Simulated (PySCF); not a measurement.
CH6OSeSi, SMILES C[Se]O[SiH3]. Atoms are numbered in the order given.

```xyz
10

Se    -0.8003    -0.1067     0.5051
C     -0.8049     1.8354     0.4027
H     -1.8414     2.1511     0.5971
H     -0.4955     2.1718    -0.5957
H     -0.1413     2.2399     1.1784
O      1.0116    -0.3246     0.2943
Si     1.5235    -0.6515    -1.2805
H      0.9683    -1.9377    -1.7823
H      3.0048    -0.7331    -1.2042
H      1.1230     0.4422    -2.2104
```

The structure is a stationary point at TPSSh-D3(BJ)/def2-SVP. This is a generated structure with no PubChem entry under its InChIKey; it may be hypothetical. One conformer was computed; it need not be the lowest.

The numbers are results of M06-2X/def2-TZVP (PySCF), not measurements.

Atomic charges (e):

```
atom  Löwdin  Mulliken  meta-Löwdin
----  ------  --------  -----------
Se1     0.43      0.17            …
C2     -0.52     -0.44            …
H3      0.12      0.15         0.14
H4      0.11      0.17         0.13
H5      0.12      0.17         0.13
O6     -0.22     -0.48        -0.77
Si7     0.11      0.34         0.76
H8     -0.05     -0.03            …
H9     -0.05     -0.03            …
H10    -0.05     -0.04            …
```

### Question
What belongs in the gaps? (Estimate from the structure and the level; the computed values follow.)

### Answer

- Se1, meta-Löwdin: 0.41
- C2, meta-Löwdin: -0.44
- H8, meta-Löwdin: -0.12
- H9, meta-Löwdin: -0.11
- H10, meta-Löwdin: -0.12

### Question
Give the Mayer and Wiberg (Löwdin basis) orders of the bonds. (An estimate is asked for; the answer gives what the named calculation found.)

### Answer

| bond | Mayer | Wiberg |
|---|---|---|
| Se1–C2 | 1.02 | 1.48 |
| C2–H3 | 0.95 | 0.93 |
| C2–H4 | 0.95 | 0.94 |
| C2–H5 | 0.95 | 0.93 |
| Se1–O6 | 0.89 | 1.35 |
| O6–Si7 | 1.04 | 1.59 |
| Si7–H8 | 0.96 | 0.97 |
| Si7–H9 | 0.96 | 0.97 |
| Si7–H10 | 0.96 | 0.97 |
